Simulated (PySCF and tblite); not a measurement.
The numbers below are computed, except where a source is named.
System: 4-fluoro-2-methylphenol, C7H7FO, numbered as in [CH3:1][c:2]1[cH:3][c:4]([F:5])[cH:6][cH:7][c:8]1[OH:9].

For the rotation about the C8–O9 bond (torsion C2–C8–O9–H from -180° to 0°, rising): electronic barrier 3.29 kcal/mol, zero-point change -0.74 kcal/mol, thermal and entropy terms at 350 K a further 0.14 kcal/mol (symmetry numbers apart). The minimum is Cs, the saddle C1. Level: PBE0/pcSseg-1 + D3(BJ) on GFN2-xTB stationary points, with GFN2-xTB thermal terms. Rates follow Eyring's equation with the number of equivalent paths and no tunnelling. Run with tblite and PySCF.

(1) How many equivalent paths lead out of the minimum?

(2) Work out the rate at 350 K.

Results:

(1) 2: the symmetry number of the minimum is 1, that of the saddle displaced along its mode 1, and the displaced saddle is chiral while the minimum is not, which doubles the count.

(2) ΔG‡ = 2.69 kcal/mol; k_B T/h = 7.3×10¹² s⁻¹; exp(−ΔG‡/RT) = 0.021; times 2 gives k = 3.1×10¹¹ s⁻¹. Wigner's tunnelling factor for the 404i cm⁻¹ mode would be 1.11.

Time and hardware: the calculation behind this (16 atoms in its input) took 87 s of wall time on one thread of Intel Xeon Platinum 8488C, with a peak memory of 0.86 GiB. The host was shared with other jobs.
